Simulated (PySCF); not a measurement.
Bonding in `CC/C=C\C(=O)Cl`

C5H7ClO.
Atom-mapped SMILES: `[CH3:1][CH2:2]/[CH:3]=[CH:4]\[C:5](=[O:6])[Cl:7]` (hydrogens: H8, H9, H10 on C1; H11, H12 on C2; H13 on C3; H14 on C4)

Geometry (GFN2-xTB, Å), atoms numbered from 1 in this order:
```xyz
14
C5H7ClO angstrom
C     -2.1847   -0.1567   -0.1854
C     -0.6817   -0.3255   -0.3660
C      0.1088    0.5416    0.5441
C      1.4470    0.5842    0.6202
C      2.2931   -0.2457   -0.2099
O      1.9865   -1.0393   -1.0440
Cl     4.0204    0.0265    0.1371
H     -2.7218   -0.8024   -0.8752
H     -2.4818   -0.4177    0.8280
H     -2.4822    0.8718   -0.3783
H     -0.3961   -0.1053   -1.3991
H     -0.3929   -1.3681   -0.2029
H     -0.4601    1.1912    1.1976
H      1.9448    1.2450    1.3117
```

Bond orders from the PBE0/pcSseg-1 density (PySCF). Isolated species at its GFN2-xTB geometry (one conformer only).

(1) How far do the computed orders between heavy atoms stray from the drawn ones?

(2) Give the Mayer order of every bond between heavy atoms, beside its length.

Answers

(1) The largest departure is 0.187, at C3–C4 (drawn double, 1.813).

(2) 
| bond | drawn as | length (Å) | Mayer order |
| --- | --- | --- | --- |
| C1–C2 | single | 1.523 | 1.055 |
| C2–C3 | single | 1.485 | 1.033 |
| C3–C4 | double | 1.341 | 1.813 |
| C4–C5 | single | 1.447 | 0.997 |
| C5–O6 | double | 1.191 | 2.022 |
| C5–Cl7 | single | 1.783 | 0.953 |

Bonds between the same two heavy elements. C–C: lowest C4–C5 (0.997, 1.447 Å), highest C3–C4 (1.813, 1.341 Å); in 3 of the 6 pairs the longer bond (by over 0.003 Å) has the higher order (by 0.02 or more).

And the bonds to hydrogen?

C–H: 0.92 to 0.97 (7 bonds).

Sum the orders of all bonds at each heavy atom with more than one neighbour and set the sums beside the valence in the SMILES.

C1 3.952 (drawn 4), C2 3.934 (drawn 4), C3 3.802 (drawn 4), C4 3.760 (drawn 4), C5 3.972 (drawn 4). Orders between atoms that aren't bonded are not in these sums.

The Mayer order sums products of elements of PS (density times overlap matrix) between the two atoms' basis functions, so it depends on the basis set.

The run behind these numbers computed NMR shieldings as well. Cost: about 60 s of CPU time on one thread; the machine was shared, so the figure is rough.
